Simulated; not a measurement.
Reactions of C$_{2}$H$_{9}$FSi$_{2}$, SMILES `F[SiH2]CC[SiH3]`.

Computed with an electronic-structure code on PBE0-D4/def2-TZVP structures; ΔE is electronic, products minus reactants. CBS: MP2 limit from def2 TZ/QZ plus the TZ coupled-cluster correction, frozen cores. This one scheme is used for every species. For Se outer-core shells are correlated without core-valence functions, which leaves a few kJ/mol of doubt a bond. Scalar relativity is left out up to krypton. One conformer a species, not always the lowest.

(1) Order these by ΔE at CCSD(T)/CBS, lowest first. (An estimate is asked.)
A. `F[SiH2]CC[SiH3]` + `OBF` → `FBOC[SiH3]` + `C[SiH2]F`
B. `F[SiH2]CC[SiH3]` + H₂Se → `[SiH3]CC[SeH]` + `F[SiH3]`
C. `F[SiH2]CC[SiH3]` + `[F][ZnH]` → `[F][Zn][CH2][SiH3]` + `C[SiH2]F`
D. `F[SiH2]CC[SiH3]` + `CNBF` → `CNB(F)[SiH3]` + `CC[SiH2]F`

Largest T1 diagnostic: 0.018, for `[F][ZnH]`.

Results:

(1) C (-63.9 kJ/mol), D (+10.0 kJ/mol), B (+37.2 kJ/mol), A (+47.4 kJ/mol).

Wall-clock times of runs on species here: PBE0-D4/def2-TZVP vibrational analysis (8 runs), 4.5 s to 1.8 min each. They ran on 2 to 4 threads of AMD EPYC 7R13 or AMD EPYC 9R45 (where recorded), plus one NVIDIA H100 GPU for one of the runs. Some shared hosts and GPUs; development build.
